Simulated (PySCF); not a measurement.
A side-by-side comparison of computed properties.

First species: C₈H₇F₂N.
InChI=1S/C8H7F2N/c1-5-3-8(4-11,6(5)2)7(9)10/h7H,1-3H2/t8-/m1/s1

Second species: C₆H₆F₃N.
Numbering: `[CH3:1][n:2]1[cH:3][cH:4][c:5]([C:6]([F:7])([F:8])[F:9])[cH:10]1` (hydrogens: H11, H12, H13 on C1; H14 on C3; H15 on C4; H16 on C10)

Levels: PBE0/pcSseg-1 for dipole moment, HOMO energy, LUMO energy and HOMO–LUMO gap; GFN2-xTB for rotational constant A and rotational constant C. Geometries: GFN2-xTB. Each structure is a single optimised conformer of the isolated species, non-relativistic unless stated; the electronic structure was computed with PySCF and density fitting.

Dipoles, sizes and rotational constants follow the conformer. The torsions of the flexible species, by atom-mapped SMILES:
- `[CH2:1]=[C:2]1[CH2:3][C@:4]([C:5]#[N:6])([CH:7]([F:8])[F:9])[C:10]1=[CH2:11]`: C3–C4–C7–F8 -51°
- `[CH3:1][n:2]1[cH:3][cH:4][c:5]([C:6]([F:7])([F:8])[F:9])[cH:10]1`: C4–C5–C6–F7 168°

Values for the first species:

* Dipole moment: 3.44 D
* HOMO energy: -7.41 eV
* LUMO energy: -1.86 eV
* HOMO–LUMO gap: 5.55 eV
* Rotational constant A: 1.422 GHz
* Rotational constant C: 0.813 GHz

Estimate the same properties for the second species, and the change in each.

| property | first | second | second less first |
| --- | --- | --- | --- |
| dipole moment | 3.44 D | 5.29 D | +1.85 D |
| HOMO energy | -7.41 eV | -6.75 eV | +0.66 eV |
| LUMO energy | -1.86 eV | 0.36 eV | +2.22 eV |
| HOMO–LUMO gap | 5.55 eV | 7.11 eV | +1.56 eV |
| rotational constant A | 1.422 GHz | 3.081 GHz | +1.659 GHz |
| rotational constant C | 0.813 GHz | 0.727 GHz | -0.086 GHz |

On the first: In atomic units the dipole is 1.35 e·bohr (1 au = 2.5417 D). A dipole of 3.44 D is allowed in C1, and pure rotational transitions are dipole-allowed.

On the second: The dipole matches unit charges of opposite sign 1.10 Å apart (1 e·Å = 4.8032 D).

Time and hardware: of two timed runs behind this (PBE0/pcSseg-1 NMR shielding; inputs of 16 to 18 atoms), the shorter needed 33 s of wall time and the longer 42 s, on one thread (processor not recorded).
